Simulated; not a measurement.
Job for the program: U-CCSD(T)/cc-pVDZ on BH6N (SMILES B.N), a point of a bond scan (R = 1.087 Å).

Input:
```yaml
crystal:
  periodic: [false, false, false]
  atoms:
    - {symbol: B, position_ang: [0.24110658, 0.71646625, 0.54143343]}
    - {symbol: H, position_ang: [0.97858859, 0.31153348, 1.23029241]}
    - {symbol: H, position_ang: [0.69017431, 1.54276761, -0.21704457]}
    - {symbol: H, position_ang: [-0.78508878, 1.06009332, 1.07861883]}
    - {symbol: N, position_ang: [-0.18885986, -0.56121119, -0.42410721]}
    - {symbol: H, position_ang: [-0.58238584, -1.31760815, 0.12826495]}
    - {symbol: H, position_ang: [0.61665346, -0.92530833, -0.92480236]}
    - {symbol: H, position_ang: [-0.88339810, -0.28033829, -1.11028583]}
basis:
  gaussian:
    orbitals: cc-pVDZ
correlation: {method: ccsd_t, electrons: outside_noble_gas}
scf: {omitted_lower_state_checks: [cluster_reference]}
magnetization: {spin_polarized: true, initial_magnetization: 0}
```

The head of its log:

```
WARN dft: RAYON_NUM_THREADS=1 ignored (pool sized by the plan → 1); use --threads N
Functional definition: HF
these checks for a lower state are left out or cut short: cluster_reference
integrals: 0.04 GiB planned
521 factors; integrals over basis functions are off by at most 1.3e-3 eV
mean field: 0.10 GiB planned
mean field evaluation 1: about -2246.4002 eV, gradient 1.7e1 eV
mean field evaluation 2: about -2246.4009 eV, gradient 1.7e1 eV
mean field evaluation 4: about -2248.0489 eV, gradient 1.7e0 eV
mean field evaluation 8: about -2248.0671 eV, gradient 2.4e-3 eV
mean field -2248.06709649 eV, -82.6149420014 hartree, gradient 2.0e-6 eV, S^2 0.000000; 0 other end points of the search recorded, 0 dependent functions left out
2 core orbitals not correlated
reference -2248.06709649 eV, -82.6149420014 hartree; 7, 7 occupied and 49, 49 virtual orbitals, 521 factors
```

Task: Predict the final total energy.

Result: -82.9561 hartree (reference determinant -82.6149, T1 diagnostic 0.007).
